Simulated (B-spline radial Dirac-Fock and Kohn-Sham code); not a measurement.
These are calculated numbers from a radial B-spline solver; the model is relaxed Dirac-Fock hole states (ΔSCF) with Breit and QED corrections and a finite nucleus. Correlation and solid-state effects are left out.

Q: An atom or ion in its tabulated ground configuration has these computed binding energies (the last is its least bound level). Which is it?

```
level  binding energy (eV)
    K              86600.6
   L1              19912.0
   L2              19351.6
   L3              17482.4
   M1               8079.7
 M2,3               7576.9
```

A: Au⁶⁶⁺: Z = 79 with 13 electrons, [Ne] 3s2 3p1. The hydrogen-like estimate √(E/Ry) = 79.8 for the K level lies 0.8 above Z (screening lowers it, relativity raises it); the outermost level, at 7576.9 eV, fixes the charge.

Q: Identify the element and charge state from the binding energies below (tabulated ground configuration; the least bound level is included).

```
level  binding energy (eV)
    K              98117.8
   L1              19881.8
   M2               6315.1
   M5               5092.6
   N1               3050.3
   N3               2710.8
 N4,5               2483.7
```

A: At⁴⁷⁺: Z = 85 with 38 electrons, [Kr] 4d2. The hydrogen-like estimate √(E/Ry) = 84.9 for the K level lies 0.1 below Z (screening lowers it, relativity raises it); the outermost level, at 2483.7 eV, fixes the charge.

Q: Identify the element and charge state from the binding energies below (tabulated ground configuration; the least bound level is included).

| level | binding energy (eV) |
| --- | --- |
| 1s | 114932.6 |
| 2s | 25604.8 |
| 2p1/2 | 24863.1 |
| 3s | 9763.7 |
| 3p1/2 | 9452.3 |
| 3p3/2 | 8573.1 |
| 3d | 8070.4 |

A: Th⁶⁸⁺: Z = 90 with 22 electrons, [Ar] 3d4. The hydrogen-like estimate √(E/Ry) = 91.9 for the K level lies 1.9 above Z (screening lowers it, relativity raises it); the outermost level, at 8070.4 eV, fixes the charge.
